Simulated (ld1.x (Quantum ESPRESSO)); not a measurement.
## PBE ultrasoft dataset for Zr, scalar-relativistic all-electron reference.

The input file (ld1.x (Quantum ESPRESSO) 7.5):

```
&input
   title='Zr', zed=40., rel=1, dft='PBE', iswitch=3,
   config='[Kr] 4d2 5s1 5p0',
   nld=3, rlderiv=2.65, eminld=-6.0, emaxld=5.0, deld=0.02
 /
 &inputp
   pseudotype=3, tm=.true., lloc=-2, rcloc=1.60,
   nlcc=.true., new_core_ps=.true.,
   which_augfun='PSQ', rmatch_augfun_nc=.true.,
   file_pseudopw='Zr.UPF', file_wfcaegen='ae.wfc', file_wfcncgen='nc.wfc', file_beta='beta', file_chi='chi', file_wfcusgen='us.wfc'
 /
6
4S  1  0   2.00   0.00  1.95  2.45  0.0
5S  2  0   1.00   0.00  1.95  2.45  0.0
4P  2  1   6.00   0.00  1.80  2.10  0.0
5P  3  1   0.00   0.00  1.80  2.10  0.0
4D  3  2   2.00   0.00  1.90  2.10  0.0
4D  3  2   0.00   2.70  1.90  2.10  0.0
 &test
   configts(1)='4s2 4p6 4d2 5s1 5p0'
 /
```

Command:

```bash
ld1.x < Zr.in > Zr.out
```

Resulting log (shortened: banner, matrices, multipoles, cross overlaps and the repeated all-electron block are left out):

```
Program LD1 v.7.5
     --------------------------- All-electron run ----------------------------

     Zr
     scalar relativistic calculation

     atomic number is 40.00
     dft =PBE   lsd =0 sic =0 latt =0  beta=0.20 tr2=1.0E-14
     Exchange-correlation= PBE
                           (   1   4   3   4   0   0   0)
     mesh =1225 r(mesh) = 100.59681 a.u. xmin = -7.00 dx = 0.01250
     1 Ry =  13.60569312 eV, c = 137.03599908

     n l     nl                  e(Ry)          e(Ha)          e(eV)
     1 0     1S 1( 2.00)     -1310.6194      -655.3097    -17831.8848
     2 0     2S 1( 2.00)      -182.0212       -91.0106     -2476.5240
     2 1     2P 1( 6.00)      -162.3687       -81.1844     -2209.1390
     3 0     3S 1( 2.00)       -30.2413       -15.1207      -411.4544
     3 1     3P 1( 6.00)       -23.8386       -11.9193      -324.3409
     4 0     4S 1( 2.00)        -4.4966        -2.2483       -61.1791
     4 1     4P 1( 6.00)        -2.8768        -1.4384       -39.1410
     3 2     3D 1(10.00)       -13.3316        -6.6658      -181.3863
     4 2     4D 1( 2.00)        -0.7337        -0.3668        -9.9822
     5 0     5S 1( 1.00)        -0.7309        -0.3654        -9.9443
     5 1     5P 1( 0.00)        -0.4602        -0.2301        -6.2615

     final scf error:  8.8E-15 reached in  23 iterations

     Etot =   -7196.542213 Ry,   -3598.271106 Ha,  -97913.944892 eV

     Ekin =    7399.671122 Ry,    3699.835561 Ha,  100677.654493 eV
     Encl =  -17309.385396 Ry,   -8654.692698 Ha, -235506.185849 eV
     Eh   =    2940.646499 Ry,    1470.323250 Ha,   40009.533852 eV
     Exc  =    -227.474437 Ry,    -113.737219 Ha,   -3094.947389 eV

     normalization and overlap integrals

     s(1S/1S) =  1.000000  <r> =   0.0371  <r2> =    0.0019  r(max) =   0.0241
     s(2S/2S) =  1.000000  <r> =   0.1626  <r2> =    0.0312  r(max) =   0.1368
     s(2P/2P) =  1.000000  <r> =   0.1417  <r2> =    0.0245  r(max) =   0.1093
     s(3S/3S) =  1.000000  <r> =   0.4584  <r2> =    0.2410  r(max) =   0.4060
     s(3P/3P) =  1.000000  <r> =   0.4621  <r2> =    0.2489  r(max) =   0.4010
     s(4S/4S) =  1.000000  <r> =   1.2131  <r2> =    1.6691  r(max) =   1.0764
     s(4P/4P) =  1.000000  <r> =   1.3677  <r2> =    2.1464  r(max) =   1.1748
     s(3D/3D) =  1.000000  <r> =   0.4525  <r2> =    0.2477  r(max) =   0.3495
     s(4D/4D) =  1.000000  <r> =   2.1365  <r2> =    5.5499  r(max) =   1.5859
     s(5S/5S) =  1.000000  <r> =   3.4278  <r2> =   13.2670  r(max) =   3.0000
     s(5P/5P) =  1.000000  <r> =   4.2925  <r2> =   20.8610  r(max) =   3.7103

     ------------------------ End of All-electron run ------------------------

     --------------------- Generating US pseudopotential ---------------------

      Generating local potential from pseudized AE potential:
      Matching radius rcloc =   1.6000
      Enforcing V''(0)=0 (lloc=-2)

      Local pseudo, rcloc= 1.586 Estimated cut-off energy=    12.44 Ry

      Computing core charge for nlcc:

       r > 0.80 : true rho core
      Core charge pseudized with two Bessel functions
      Integrated core pseudo-charge :  14.71
      Wfc-us  4S rcutus= 2.426  Estimated cut-off energy=     9.82 Ry
      Wfc-us  5S rcutus= 2.426  Estimated cut-off energy=    20.18 Ry
      Wfc-us  4P rcutus= 2.088  Estimated cut-off energy=    19.38 Ry
      Wfc-us  5P rcutus= 2.088  Estimated cut-off energy=    35.71 Ry
      Wfc-us  4D rcutus= 2.088  Estimated cut-off energy=    26.10 Ry
      Wfc-us  4D rcutus= 2.088  Estimated cut-off energy=    47.84 Ry

     Q pseudized with Bessel functions
     Expected ecutrho=     120.3476 due to l1=  2   l2=  2

     ------------------- End of pseudopotential generation -------------------

     Computing logarithmic derivative in   2.66416
     Computing logarithmic derivative in   2.66416
     Computing the partial wave expansion
     R is outside the sphere for l=    0 j= 0.00
     R is outside the sphere for l=    0 j= 0.00
     R is outside the sphere for l=    1 j= 0.00
     R is outside the sphere for l=    1 j= 0.00
     R is outside the sphere for l=    2 j= 0.00
     R is outside the sphere for l=    2 j= 0.00

     ---------------------- Testing the pseudopotential ----------------------

     Zr
     scalar relativistic calculation

     atomic number is 40.00   valence charge is 12.00
     dft =PBE   lsd =0 sic =0 latt =0  beta=0.20 tr2=1.0E-14
     mesh =1225 r(mesh) = 100.59681 xmin = -7.00 dx = 0.01250

     n l     nl             e AE (Ry)        e PS (Ry)    De AE-PS (Ry)
     1 0     4S   1( 2.00)       -4.49658       -4.49656       -0.00002
     2 1     4P   1( 6.00)       -2.87681       -2.87679       -0.00002
     3 2     4D   1( 2.00)       -0.73368       -0.73367       -0.00001
     2 0     5S   1( 1.00)       -0.73090       -0.73089       -0.00000
     3 1     5P   1( 0.00)       -0.46021       -0.46021       -0.00000

     eps = 1.6E-15  iter =  4

     Etot =   -7196.542213 Ry,   -3598.271106 Ha,  -97913.944892 eV
     Etotps =  -145.347078 Ry,     -72.673539 Ha,   -1977.547733 eV

     Ekin =      27.137111 Ry,      13.568555 Ha,     369.219199 eV
     Encl =    -179.239012 Ry,     -89.619506 Ha,   -2438.670991 eV
     Ehrt =      69.057271 Ry,      34.528636 Ha,     939.572038 eV
     Ecxc =     -64.612000 Ry,     -32.306000 Ha,    -879.091046 eV
     (Ecc =     -50.428333 Ry,     -25.214166 Ha,    -686.112419 eV)
     Epseu=       2.309553 Ry,       1.154776 Ha,      31.423067 eV

     ---------------------- End of pseudopotential test ----------------------
```

The ghost test of this file was not conclusive. Its overlap operator is not positive definite in a basis up to 400 Ry (lowest eigenvalue p -0.18), so the file is unfit for use: the generalised eigenproblem breaks down once the basis is large enough, and its test numbers describe a broken file.

Generation and configuration tests took about 1.1 s on one core of a shared server CPU.
